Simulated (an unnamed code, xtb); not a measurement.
PBE against PBE0 for BH3(HNMe2), multiplicity 1. Each level is taken at its own relaxed geometries (xtb for GFN2-xTB; the unnamed code for the rest; where no basis is named, def2-TZVP; DFT functionals carry a dispersion term only where D3 is named).

The structure compared is the lowest at PBE0 among those that both levels reach and that pass the checks made (modes over 15 cm⁻¹, clear bonding, no singlet with degenerate open orbitals and, where defined, T1 under 0.022 for singlets or 0.03 for open shells and <S²> within 0.1 of the pure value). Its geometry at PBE0:

```xyz
14

B      1.2248     0.2214     0.8630
H      1.7465    -0.8238     1.1942
H      1.8096     0.7781    -0.0454
H      0.9961     0.9558     1.8024
C     -0.1052    -1.1311    -0.8602
N     -0.2272    -0.1827     0.2546
C     -1.0046     1.0021    -0.1312
H      0.4368    -2.0098    -0.5159
H     -1.0877    -1.4174    -1.2448
H      0.4751    -0.6529    -1.6488
H     -0.7199    -0.6491     1.0115
H     -1.1065     1.6524     0.7354
H     -1.9895     0.7213    -0.5134
H     -0.4480     1.5355    -0.9012
```
Charge 0, spin multiplicity 1.

```tsv
quantity	GFN2-xTB	PBE	PBE0	PBE − PBE0
mean B–H bond (Å)	1.192	1.220	1.215	+0.005
mean C–H bond (Å)	1.090	1.098	1.090	+0.007
mean N–B bond (Å)	1.645	1.636	1.625	+0.011
mean N–C bond (Å)	1.457	1.483	1.469	+0.014
mean N–H bond (Å)	1.016	1.026	1.016	+0.009
highest mode (cm⁻¹)	3350	3384	3510	-127
harmonic zero-point energy (kcal/mol)	77.79	77.29	79.70	-2.41
```

The ab initio and DFT runs are restricted. Only some starts were tried; other isomers or loose complexes may lie lower. Modes are matched by rank, not by symmetry. 

PBE0 is itself an approximate functional, so these are differences between two approximations. Differences are taken before rounding.
Bonds are judged by distance (1.2 times the sum of covalent radii, 1.32 for bridging hydrogen, 1.5 where pieces are held stiffly; atoms across a flat four-ring of two O, N, S or halogen bridges, and doubly bridged s-block atoms, are not joined).
